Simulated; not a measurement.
Rf14+, 90 electrons, occupied as [Hg] 5f(5/2: 5, 7/2: 3) 6p(1/2: 2, 3/2: 0) (not the ground configuration). Calculated with a radial shooting solver on a logarithmic mesh with Libxc functionals: Dirac Kohn-Sham, BLYP, spin-unpolarised, spherical densities, finite nucleus; Fermi nuclear charge, rms radius 5.95 fm (estimated from 0.836 A^(1/3) + 0.57 fm).

Normalised radial functions P(r) = r R(r) (large component), r in bohr:

```
   r/bohr * 5p3/2 (the largest magnitude, 1.56, reaches the edge; | marks zero)
 0.001499                             *
 0.002309                             *
 0.003528                             |*
  0.00539                             | *
 0.008303                             |  *
  0.01269                             |    *
  0.01939                             |       *
  0.02986                             |       *
  0.04563                             |   *
  0.06973                      *      |
   0.1074                  *          |
   0.1641                             |   *
   0.2508                             |               *
   0.3863                     *       |
   0.5903  *                          |
    0.902                *            |
    1.389                           * |
    2.123                             *
    3.244                             *
```

5p3/2: eigenvalue -568.51 eV, 3 radial nodes at r = 0.0536, 0.150, 0.348 bohr, <r> = 0.614 bohr, 90 % of the charge inside 0.868 bohr.

Run time: the calculation behind this took 0.25 s (wall time) on one thread (processor not recorded).
